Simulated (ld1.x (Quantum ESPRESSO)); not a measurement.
## Logarithmic derivatives: barium, PAW

```
Element                 : barium (Ba)
Generator               : ld1.x (Quantum ESPRESSO) 7.5
Type                    : PAW
Functional              : PBEsol
Relativity              : scalar-relativistic
Frozen core             : [Kr] 4d10
Valence charge          : 10
Reference configuration : 5s2 5p6 5d0.5 6s1.5 6p0
Partial waves           : 5s (bound): rcut 2.76, rcutus 3.24 bohr; 6s (bound): rcut 2.76, rcutus 3.24 bohr; 5p (bound): rcut 2.92, rcutus 3.98 bohr; 6p (bound, empty): rcut 2.92, rcutus 3.98 bohr; 5d (bound): rcut 4.20, rcutus 4.56 bohr; 5d channel at 1.7 Ry: rcut 4.20, rcutus 4.56 bohr
Local potential         : all-electron potential smoothed inside 3.82 bohr (lloc = -1)
Core correction         : Bessel-smoothed model core inside 3.00 bohr
Augmentation charge     : BESSEL, radius 2.28 bohr
```

The phase is arctan(r·u′/u) with u = r·R(r), unwrapped; energies in Ry, scanned from -4 to 5 Ry. A pole is an energy at which the radial function vanishes at the test radius. The pseudo phase is shifted by a multiple of π to meet the all-electron one at the reference energy, and phase errors are pseudo minus all-electron; the curves can meet again beyond the range given. Levels narrower than the energy grid can be missing from the lists of poles. n/a: not evaluated, since a narrow level or a reset projector energy made the automatic matching unsafe.

| channel | radius (bohr) | reference energy (Ry) | poles, all-electron | poles, pseudo | unbroken range about the reference energy with phases within 0.05 rad | phase error 1 Ry above the reference energy (rad) |
| --- | --- | --- | --- | --- | --- | --- |
| s | 4.92 | -0.22 | 0.27, 2.75 | 0.27, 2.38, 4.99 | below 1.0 | -0.011 |
| p | 4.92 | -0.08 | 0.76, 3.40 | 0.71, 2.74 | n/a | n/a |
| d | 4.92 | -0.12 | 0.03, 1.75, 4.60 | 0.03, 1.75, 4.94 | below 2.8 | +0.005 |

Phases in the p channel:

```
E (Ry)  all-electron  pseudo
 -4.00         1.466   1.466
 -3.52         1.458   1.458
 -3.04         1.448   1.448
 -2.56         1.436   1.436
 -2.08         1.418   1.418
 -1.60         1.388   1.388
 -1.12        -1.773  -1.774
 -0.64        -1.873  -1.874
 -0.16        -2.338  -2.339
  0.32        -4.456  -4.464
  0.80        -4.724  -4.747
  1.28        -4.862  -4.997
  1.76        -5.301  -7.453
  2.24        -7.521  -7.774
  2.72        -7.757  -7.852
  3.20        -7.832  -7.903
  3.68        -7.882  -7.959
  4.16        -7.937  -8.061
  4.64        -8.047  -8.500
```

Run time: the calculation behind this needed 1.4 s of wall time on one thread (processor not recorded).
